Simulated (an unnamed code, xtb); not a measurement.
Energy difference 2 R1 → P1, each structure at its B3LYP-D3(BJ)/def2-SVP stationary point, reached from a drawn start (curvature not checked).
R1: AlCl3 (SMILES [Cl][Al]([Cl])[Cl]), charge 0, multiplicity 1.
P1: Al2Cl6 (SMILES [Cl][Al-]1([Cl])[Cl+][Al-]([Cl])([Cl])[Cl+]1), charge 0, multiplicity 1.

P less R. No zero-point or thermal terms.

Cores are frozen in the correlated methods. CBS: X⁻³ extrapolation of the correlation energy, Hartree–Fock from the larger set.

The values were computed with the unnamed code (Gaussian basis) for Hartree–Fock, density functionals and correlated methods; xtb for the GFN methods. No computed number here is a measurement.

Problem. Estimate the reaction energy that GFN2-xTB returns for this input.

Solution. -1.22 eV

Problem. Predict the reaction energy from MP2/CBS(cc-pV(T+d)Z, cc-pV(Q+d)Z) + ΔCCSD(T)/cc-pV(T+d)Z.

Solution. -1.37 eV

Problem. Estimate the reaction energy that CCSD/cc-pV(T+d)Z returns for this input.

Solution. -1.26 eV

The unnamed code is an electronic-structure program.
